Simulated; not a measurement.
Harmonic frequencies (cm⁻¹) at PBE0-D4/def2-TZVP from the program: 73, 173, 205, 240, 356, 526, 574, 735, 815, 824, 913, 1017, 1021, 1042, 1290, 1444, 1671, 2264, 3134, 3160, 3218.

Each molecule was computed in one conformer, which needn't be the lowest.

Q: Which molecule is it?
A. `C=C[SiH](F)Cl`
B. `C=C[SiH](F)F`
C. `F[C@H]1[SiH2][C@@H]1Cl`
D. `O[SiH2][SiH3]`

A: A.

Wall-clock times of runs on species here: PBE0-D4/def2-TZVP vibrational analysis (4 runs), 80 s to 3.5 min each. They ran on 2 to 4 threads of AMD EPYC 7B13 or AMD EPYC 7R13 (where recorded). Some shared hosts; development build.
